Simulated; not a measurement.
## Nudged elastic band run: Cl$_{3}$F$_{2}$Hf

input.yaml

```yaml
crystal:
  periodic: [false, false, false]
  atoms:
    - { symbol: Hf, position_ang: [0.013179, -0.021973, -0.07491] }
    - { symbol: F, position_ang: [-0.001204, 0.002453, 1.832933] }
    - { symbol: Cl, position_ang: [2.23394, -0.005464, -0.839429] }
    - { symbol: F, position_ang: [-0.882664, 1.529847, -0.706371] }
    - { symbol: Cl, position_ang: [-1.111341, -1.936848, -0.839918] }
    - { symbol: Cl, position_ang: [0.004989, -0.008616, 4.549995] }
magnetization:
  spin_polarized: true
  initial_magnetization: 1
basis:
  gaussian: { orbitals: def2-SVP }
hamiltonian:
  xc: b3lyp
  dispersion: d4
neb:
  order_check: false
  images: 7
  f_tol: 0.03
  max_iterations: 38
  final_atoms:
    - { symbol: Hf, position_ang: [-0.23313022, 0.02492073, 0.52086243] }
    - { symbol: F, position_ang: [-1.42433213, 0.96133731, 1.66731881] }
    - { symbol: Cl, position_ang: [2.2934444, 0.24852642, 0.37721821] }
    - { symbol: F, position_ang: [-0.33740796, 1.13822579, -1.0216739] }
    - { symbol: Cl, position_ang: [-1.19106192, -2.00143459, -0.1691321] }
    - { symbol: Cl, position_ang: [1.14938683, -0.81217667, 2.54770655] }
  initial_path:
    images:
      - { positions_ang: [[0.013179, -0.021973, -0.07491], [-0.001204, 0.002453, 1.832933], [2.23394, -0.005464, -0.839429], [-0.882664, 1.529847, -0.706371], [-1.111341, -1.936848, -0.839918], [0.004989, -0.008616, 4.549995]] }
      - { positions_ang: [[0.0099053, -0.01651683, -0.05618804], [-0.00095387, 0.00192903, 1.93219419], [2.26960311, -0.00418275, -0.83930064], [-0.8951056, 1.55123585, -0.69473041], [-1.13018276, -1.96679556, -0.83966579], [0.00363282, -0.00627073, 4.41999068]] }
      - { positions_ang: [[0.00663159, -0.01106066, -0.03746607], [-0.00070375, 0.00140505, 2.03145539], [2.30526621, -0.00290151, -0.83917228], [-0.90754719, 1.57262469, -0.68308982], [-1.14902451, -1.99674312, -0.83941358], [0.00227665, -0.00392546, 4.28998636]] }
      - { positions_ang: [[0.00335789, -0.00560449, -0.01874411], [-0.00045362, 0.00088108, 2.13071658], [2.34092932, -0.00162026, -0.83904391], [-0.91998879, 1.59401354, -0.67144923], [-1.16786627, -2.02669068, -0.83916137], [0.00092047, -0.00158019, 4.15998204]] }
      - { positions_ang: [[8.418e-05, -0.00014833, -2.215e-05], [-0.0002035, 0.00035711, 2.22997778], [2.37659242, -0.00033902, -0.83891555], [-0.93243038, 1.61540239, -0.65980863], [-1.18670803, -2.05663824, -0.83890917], [-0.00043571, 0.00076508, 4.02997772]] }
      - { positions_ang: [[-0.05821942, 0.00611894, 0.130199], [-0.35623565, 0.24060216, 2.08931304], [2.35580542, 0.06187734, -0.53488211], [-0.78367477, 1.49610824, -0.75027495], [-1.1877965, -2.04283733, -0.6714649], [0.28701993, -0.20247035, 3.65940993]] }
      - { positions_ang: [[-0.11652302, 0.0123862, 0.26042014], [-0.71226781, 0.48084721, 1.94864829], [2.33501841, 0.1240937, -0.23084867], [-0.63491917, 1.37681409, -0.84074127], [-1.18888497, -2.02903641, -0.50402063], [0.57447556, -0.40570579, 3.28884213]] }
      - { positions_ang: [[-0.17482662, 0.01865347, 0.39064129], [-1.06829997, 0.72109226, 1.80798355], [2.3142314, 0.18631006, 0.07318477], [-0.48616356, 1.25751994, -0.93120758], [-1.18997344, -2.0152355, -0.33657636], [0.86193119, -0.60894123, 2.91827434]] }
      - { positions_ang: [[-0.23313022, 0.02492073, 0.52086243], [-1.42433213, 0.96133731, 1.66731881], [2.2934444, 0.24852642, 0.37721821], [-0.33740796, 1.13822579, -1.0216739], [-1.19106192, -2.00143459, -0.1691321], [1.14938683, -0.81217667, 2.54770655]] }
```

Command:

```bash
$ dft run input.yaml --threads 4 --pin off --max-ram 5120MiB --backend cpu --events-out ev --progress --plain --runs-dir out
```

Output, in part (warnings, iteration lines, the closing report on the highest movable image, with atoms numbered from 0):

```
NEB end point (image 0): max|allowed force component| = 2.222e-2 eV/Å (the criterion of neb.relax_end_points is 1.000e-2)
NEB end point (image 8): max|allowed force component| = 1.510e-2 eV/Å (the criterion of neb.relax_end_points is 1.000e-2)
NEB iter   1: max|band force component| = 9.408e0 eV/Å  barrier→ = 2.8810 eV  barrier← = 3.7102 eV  Δτ_max = 0.2000 Å  (651 SCF iters)
NEB iter   2: max|band force component| = 7.047e0 eV/Å  barrier→ = 1.2610 eV  barrier← = 2.0902 eV  Δτ_max = 0.1743 Å  (339 SCF iters)
NEB iter   3: max|band force component| = 3.660e0 eV/Å  barrier→ = 0.6792 eV  barrier← = 1.5084 eV  Δτ_max = 0.1985 Å  (356 SCF iters)
NEB iter   4: max|band force component| = 1.621e0 eV/Å  barrier→ = 0.3455 eV  barrier← = 1.1747 eV  Δτ_max = 0.1966 Å  (426 SCF iters)
NEB iter   5: max|band force component| = 1.268e0 eV/Å  barrier→ = 0.2072 eV  barrier← = 1.0364 eV  Δτ_max = 0.1993 Å  (387 SCF iters)
NEB iter   6: max|band force component| = 9.374e-1 eV/Å  barrier→ = 0.0849 eV  barrier← = 0.9141 eV  Δτ_max = 0.1994 Å  (421 SCF iters)
NEB iter   7: max|band force component| = 9.206e-1 eV/Å  barrier→ = 0.0000 eV  barrier← = 0.8292 eV  Δτ_max = 0.2000 Å  (451 SCF iters)
NEB iter   8: max|band force component| = 2.017e0 eV/Å  barrier→ = 0.0000 eV  barrier← = 0.8292 eV  Δτ_max = 0.0988 Å  (501 SCF iters)
NEB iter   9: max|band force component| = 1.076e0 eV/Å  barrier→ = 0.0000 eV  barrier← = 0.8292 eV  Δτ_max = 0.2000 Å  (511 SCF iters)
NEB iter  10: max|band force component| = 6.817e-1 eV/Å  barrier→ = 0.0000 eV  barrier← = 0.8292 eV  Δτ_max = 0.2000 Å  (532 SCF iters)
NEB iter  11: max|band force component| = 8.278e-1 eV/Å  barrier→ = 0.0000 eV  barrier← = 0.8292 eV  Δτ_max = 0.1009 Å  (505 SCF iters)
NEB iter  12: max|band force component| = 4.774e-1 eV/Å  barrier→ = -0.0138 eV  barrier← = 0.8154 eV  CI = image 1  Δτ_max = 0.1923 Å  (453 SCF iters)
NEB iter  13: max|band force component| = 3.769e-1 eV/Å  barrier→ = -0.0070 eV  barrier← = 0.8222 eV  CI = image 1  Δτ_max = 0.2000 Å  (439 SCF iters)
NEB iter  14: max|band force component| = 7.620e-1 eV/Å  barrier→ = -0.0039 eV  barrier← = 0.8253 eV  CI = image 1  Δτ_max = 0.0996 Å  (488 SCF iters)
NEB iter  15: max|band force component| = 9.828e-1 eV/Å  barrier→ = -0.0028 eV  barrier← = 0.8264 eV  CI = image 1  Δτ_max = 0.0503 Å  (391 SCF iters)
NEB iter  16: max|band force component| = 2.915e-1 eV/Å  barrier→ = -0.0018 eV  barrier← = 0.8274 eV  CI = image 1  Δτ_max = 0.1015 Å  (420 SCF iters)
NEB iter  17: max|band force component| = 5.727e-1 eV/Å  barrier→ = -0.0012 eV  barrier← = 0.8280 eV  CI = image 1  Δτ_max = 0.1014 Å  (411 SCF iters)
NEB iter  18: max|band force component| = 6.068e-1 eV/Å  barrier→ = -0.0008 eV  barrier← = 0.8284 eV  CI = image 1  Δτ_max = 0.1980 Å  (412 SCF iters)
NEB iter  19: max|band force component| = 5.783e-1 eV/Å  barrier→ = -0.0003 eV  barrier← = 0.8289 eV  CI = image 1  Δτ_max = 0.2000 Å  (456 SCF iters)
NEB iter  20: max|band force component| = 4.586e-1 eV/Å  barrier→ = -0.0004 eV  barrier← = 0.8288 eV  CI = image 1  Δτ_max = 0.1982 Å  (565 SCF iters)
NEB iter  21: max|band force component| = 6.252e-1 eV/Å  barrier→ = -0.0004 eV  barrier← = 0.8288 eV  CI = image 1  Δτ_max = 0.1001 Å  (486 SCF iters)
NEB iter  22: max|band force component| = 4.752e-1 eV/Å  barrier→ = -0.0004 eV  barrier← = 0.8288 eV  CI = image 1  Δτ_max = 0.0998 Å  (524 SCF iters)
NEB iter  23: max|band force component| = 3.516e-1 eV/Å  barrier→ = -0.0004 eV  barrier← = 0.8288 eV  CI = image 1  Δτ_max = 0.1004 Å  (610 SCF iters)
NEB iter  24: max|band force component| = 3.209e-1 eV/Å  barrier→ = -0.0003 eV  barrier← = 0.8289 eV  CI = image 1  Δτ_max = 0.1679 Å  (512 SCF iters)
NEB iter  25: max|band force component| = 2.765e-1 eV/Å  barrier→ = -0.0002 eV  barrier← = 0.8290 eV  CI = image 1  Δτ_max = 0.1297 Å  (549 SCF iters)
NEB iter  26: max|band force component| = 1.879e-1 eV/Å  barrier→ = -0.0003 eV  barrier← = 0.8289 eV  CI = image 1  Δτ_max = 0.1294 Å  (441 SCF iters)
NEB iter  27: max|band force component| = 8.217e-2 eV/Å  barrier→ = -0.0002 eV  barrier← = 0.8290 eV  CI = image 1  Δτ_max = 0.0843 Å  (533 SCF iters)
NEB iter  28: max|band force component| = 7.661e-2 eV/Å  barrier→ = -0.0002 eV  barrier← = 0.8290 eV  CI = image 1  Δτ_max = 0.0219 Å  (555 SCF iters)
NEB iter  29: max|band force component| = 2.358e-2 eV/Å  barrier→ = -0.0003 eV  barrier← = 0.8289 eV  CI = image 1  Δτ_max = 0.0000 Å  (1270 SCF iters)
Total energy: -44301.68976355 eV, -1628.0570700468 hartree
Atom 0 at     0.013869    -0.019550    -0.081129 Å, force    -0.001499     0.002277    -0.001766 eV/Å
Atom 1 at     0.004566     0.011681     1.826328 Å, force    -0.000815     0.002077     0.000396 eV/Å
Atom 2 at     2.232090    -0.009671    -0.851029 Å, force     0.000496    -0.000681     0.001329 eV/Å
Atom 3 at    -0.880879     1.534017    -0.710279 Å, force     0.000531    -0.000679    -0.000720 eV/Å
Atom 4 at    -1.118033    -1.932969    -0.836782 Å, force     0.000429    -0.000779     0.001946 eV/Å
Atom 5 at     0.005287    -0.024108     4.575192 Å, force     0.000857    -0.002215    -0.001186 eV/Å
Dipole moment:     0.007413    -0.012708    -0.096125 e Å
```

It converged. The highest image is an end point: on this band no image between the ends rises above it.

Final band (atoms are numbered from 1 in the order of the input):

```tsv
image	path coordinate (Å)	energy (eV)	Hf1–Cl6 (Å)
0	0.00	0.000	4.62
1	0.03	0.000	4.66
2	0.69	-0.012	4.53
3	1.34	-0.045	4.22
4	1.99	-0.108	3.75
5	2.65	-0.221	3.10
6	3.30	-0.358	2.83
7	3.95	-0.607	2.68
8	4.61	-0.829	2.59
```

Run time: 24 min on 4 threads of Arm Neoverse V1, with other jobs on the host, peak memory 0.51 GiB.
